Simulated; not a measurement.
Values are calculated unless marked as measured or tabulated.
Orbital eigenvalues (eV) of neutral fermium, [Rn] 5f12 7s2, at several levels of relativity; Dirac values are averaged over j with weights 2j + 1. Spin-unpolarised spherical Kohn-Sham, PBE, point nucleus unless stated (finite: rms radius 5.8852 fm), a radial shooting solver on a logarithmic mesh with Libxc functionals. A level marked "c x" has the speed of light scaled by that factor and shares open shells by 2j + 1; other Dirac levels either fill j = l - 1/2 first or share by 2j + 1.

shell  non-rel.  scalar-rel., finite nucleus  Dirac, 2j+1 shares  Dirac, c x 2  change of magnitude, last against first (%)
3d      -4553.4                      -4546.5             -4526.7       -4551.1                                        -0.05
4s      -1428.3                      -1901.6             -1897.3       -1515.9                                        +6.13
4p      -1279.8                      -1422.6             -1454.5       -1315.1                                        +2.76
4d      -1001.9                      -996.93             -992.28       -1000.7                                        -0.12
4f      -613.12                      -566.49             -562.96       -601.57                                        -1.88
5s      -308.83                      -435.77             -434.80       -332.00                                        +7.50
5p      -248.27                      -282.18             -290.90       -256.63                                        +3.37
5d      -140.69                      -136.55             -135.79       -139.67                                        -0.73
6s      -39.208                      -59.793             -59.699       -42.519                                        +8.45
6p      -23.018                      -24.930             -26.573       -23.491                                        +2.05
5f      -14.011                      -5.0066             -4.8045       -11.706                                       -16.45
7s      -3.3436                      -4.0361             -4.0662       -3.4467                                        +3.08

Timing: 4 timed runs behind this took 0.19 to 0.31 s of wall time each, on one thread (processor not recorded).
